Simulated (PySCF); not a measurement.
# A survey of $^{19}$F NMR shifts

Method: coordinates at the GFN2-xTB level, shieldings: GIAO PBE0/pcSseg-1, in PySCF (averaged over atoms made equivalent by symmetry, fast rotation or ring inversion, relativity neglected, no solvent model, one computed conformer).

Shieldings were converted by a linear fit to measured shifts: $^{19}$F (scatter 6.0 ppm rms, 7.0 ppm with the 5 outliers that the fit left out vs CFCl3, solution or neat liquid, with a term for F on sp3 carbon). Occasional misses reach two or three times the rms, and more in compound classes unlike the fitted ones.

Q: Give the $^{19}$F shifts of `FC(F)=C(F)[C@@H]1CCO1`, `F[C@@H]1[C@H](F)C=CC[C@@H]1F`, `FC(F)(F)/P=P\n1cccc1`, `FC=C1CC(C(F)F)C1`, `Fc1cccc2c(Cl)nnn12`.

A: 
```tsv
compound	environment	δ (ppm)
[F:1][C:2]([F:3])=[C:4]([F:5])[C@@H:6]1[CH2:7][CH2:8][O:9]1	F3: vinylic fluorine	-98.2
[F:1][C:2]([F:3])=[C:4]([F:5])[C@@H:6]1[CH2:7][CH2:8][O:9]1	F1: vinylic fluorine	-116.2
[F:1][C:2]([F:3])=[C:4]([F:5])[C@@H:6]1[CH2:7][CH2:8][O:9]1	F5: vinylic fluorine	-175.6
[F:1][C@@H:2]1[C@H:3]([F:4])[CH:5]=[CH:6][CH2:7][C@@H:8]1[F:9]	F9: fluorine on an sp3 carbon	-190.1
[F:1][C@@H:2]1[C@H:3]([F:4])[CH:5]=[CH:6][CH2:7][C@@H:8]1[F:9]	F4: fluorine on an sp3 carbon	-196.7
[F:1][C@@H:2]1[C@H:3]([F:4])[CH:5]=[CH:6][CH2:7][C@@H:8]1[F:9]	F1: fluorine on an sp3 carbon	-219.9
FC(F)(F)/P=P\n1cccc1	fluorine of a CF3 group (×3)	-41.0
[F:1][CH:2]=[C:3]1[CH2:4][CH:5]([CH:6]([F:7])[F:8])[CH2:9]1	F7/8: fluorine of a CF2 group (×2)	-119.4
[F:1][CH:2]=[C:3]1[CH2:4][CH:5]([CH:6]([F:7])[F:8])[CH2:9]1	F1: vinylic fluorine	-128.7
Fc1cccc2c(Cl)nnn12	aryl fluorine	-109.1
```

Time and hardware: 5 timed runs behind this (PBE0/pcSseg-1 NMR shielding; inputs of 14 to 16 atoms) took 31 s to 2 min of wall time each (median 48 s), on one thread of AMD EPYC 9R14 (where recorded). Some hosts were shared, so the times are rough.
